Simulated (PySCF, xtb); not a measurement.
C₃H₁₀AlN, SMILES CC[N](C)[AlH2].

GFN2-xTB (xtb 6.7.1) at its own geometry gives an orbital gap of 3.78 eV and a dipole moment of 1.43 D.

Geometry optimised at B3LYP-D3(BJ)/def2-SVP. Other conformers were not sampled.

### Question
What does ωB97X/def2-TZVP in PySCF give? (The exact figures need the calculation; the answer reports its results.)

### Answer
gap 9.84 eV (levels -8.77 and 1.07 eV), dipole 0.96 D.
